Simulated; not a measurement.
Program: an electronic-structure code. Geometries: PBE0-D4/def2-TZVP. ΔE: electronic, gas phase. CBS: MP2 limit from def2 TZ/QZ plus the TZ coupled-cluster correction, frozen cores. Functionals use def2-TZVPP. def2 core potentials past Kr. For In outer-core shells are correlated without core-valence functions, which leaves a few kJ/mol of doubt a bond. Each species was taken in one conformer, which may not be the lowest.

`CC1=[N+](C)[In-]([Cl])([Cl])[N]1C` + tert-butylamine → `CC(C)(C)[NH][In]([Cl])[Cl]` + `C/N=C(\C)NC`  (ligand exchange at the In–N bond)

`CC1=[N+](C)[In-]([Cl])([Cl])[N]1C`:

Cartesian coordinates in Å:
```
C -0.578 1.105 1.257
C -0.099 0.179 0.192
N 0.822 -0.744 0.423
C 1.434 -0.947 1.706
In 0.765 -1.447 -1.622
Cl -0.246 -3.506 -2.002
Cl 2.588 -0.926 -2.967
N -0.535 0.192 -1.056
C -1.527 1.101 -1.563
H -0.967 0.531 2.101
H 0.257 1.702 1.632
H -1.355 1.775 0.897
H 1.952 -0.051 2.068
H 2.177 -1.740 1.625
H 0.711 -1.254 2.471
H -2.494 0.988 -1.059
H -1.215 2.148 -1.484
H -1.688 0.891 -2.620
```

`CC(C)(C)N`:

Cartesian coordinates in Å:
```
C -0.268 -1.374 0.568
C -0.053 0.061 0.105
C -1.120 0.444 -0.912
C 1.334 0.199 -0.524
N -0.226 0.929 1.271
H -1.257 -1.483 1.018
H 0.479 -1.656 1.317
H -0.182 -2.072 -0.267
H -0.992 1.480 -1.238
H -2.115 0.347 -0.472
H -1.064 -0.194 -1.797
H 1.508 1.228 -0.852
H 1.451 -0.455 -1.394
H 2.113 -0.062 0.198
H -0.082 1.897 1.007
H 0.474 0.712 1.972
```

`CC(C)(C)[NH][In]([Cl])[Cl]`:

Z-matrix (Å, degrees):
```
C
C 1 1.529
H 1 1.093 2 111.6
H 1 1.093 2 110.6 3 -120.5
H 1 1.095 2 110.4 3 119.7
C 2 1.523 1 109.8 3 -61.9
C 2 1.527 1 109.6 3 58.7
N 2 1.464 1 112.0 3 177.4
H 6 1.094 2 111.3 1 -60.2
H 6 1.092 2 110.4 1 179.3
H 6 1.092 2 110.7 1 59.1
H 7 1.094 2 110.8 1 59.5
H 7 1.092 2 110.7 1 -60.0
H 7 1.092 2 110.4 1 179.6
In 8 2.002 2 124.8 1 63.9
H 8 1.013 2 111.8 1 -76.0
Cl 15 2.312 8 126.9 2 22.1
Cl 15 2.316 8 117.9 2 -164.5
```

`C/N=C(\C)NC`:

Z-matrix (Å, degrees):
```
C
N 1 1.439
H 1 1.100 2 113.1
H 1 1.099 2 112.7 3 121.6
H 1 1.091 2 109.2 3 -119.4
C 2 1.274 1 118.3 3 -57.9
N 6 1.368 2 119.4 1 -176.4
C 6 1.503 2 125.4 1 1.8
C 7 1.439 6 120.3 2 -8.3
H 7 1.004 6 116.5 2 -160.8
H 8 1.091 6 112.3 2 -179.3
H 8 1.093 6 110.1 2 -58.7
H 8 1.093 6 110.3 2 59.2
H 9 1.096 7 112.4 6 -60.6
H 9 1.091 7 109.7 6 58.4
H 9 1.090 7 109.0 6 177.8
```

CCSD(T)/CBS gives +102.4 kJ/mol.

**Question.** Another level gave +102.3 kJ/mol. Which?
A. CCSD(T)/def2-TZVPP
B. BLYP-D4/def2-TZVPP
C. B97M-V/def2-TZVPP
D. revPBE-D4/def2-TZVPP

**Answer.** A. CCSD(T)/def2-TZVPP 102.3, BLYP-D4 82.5, revPBE-D4 86.6, B97M-V 98.2 kJ/mol.

Largest T1 diagnostic among the species: 0.014.

Leaving LDA and LC-ωPBE aside and taking each functional with its dispersion term where it has one, the values, not all of them listed here, spread over 22.7 kJ/mol, from BLYP-D4 to PBE-QIDH. LDA lies +3.6 kJ/mol from PBE without D4. In def2-TZVPP, CCSD(T) changes the Hartree–Fock value by −6.7 kJ/mol (the triples alone add −0.4 kJ/mol) and MP2 changes it by −6.8 kJ/mol. At CCSD(T), def2-SVP lies +10.2 kJ/mol from the extrapolated value and def2-TZVPP −0.1 kJ/mol.

CCSD(T)/CBS has its own doubt, a few kJ/mol and more with outer-core shells, so smaller differences from it don't rank the levels.

Wall-clock times of runs on species here (16 to 18 atoms): revPBE-D4/def2-TZVPP single point (4 runs), 1.1 to 12 s each on 4 to 5 threads, plus one NVIDIA H100 GPU for 2 of the runs; LC-wPBE/def2-TZVPP single point (3 runs), 1.4 to 14 s each on 4 to 5 threads, plus one NVIDIA H100 GPU for 2 of the runs; PBE0-D4/def2-TZVPP single point (4 runs), 1.4 to 12 s each on 4 to 5 threads, plus one NVIDIA H100 GPU for 2 of the runs; B97M-V/def2-TZVPP single point (4 runs), 3.6 to 14 s each on 4 to 5 threads, plus one NVIDIA H100 GPU for 2 of the runs; PBE0-D4/def2-TZVP relaxation (4 runs), 14 to 91 s each on 4 to 5 threads, plus one NVIDIA H100 GPU for 2 of the runs; PBE0-D4/def2-TZVP vibrational analysis (2 runs), 2 to 5.1 min each on 4 threads. They ran on AMD EPYC 7R13 or AMD EPYC 9R45 (where recorded). Some hosts and some GPUs were shared, and the program was a development build.
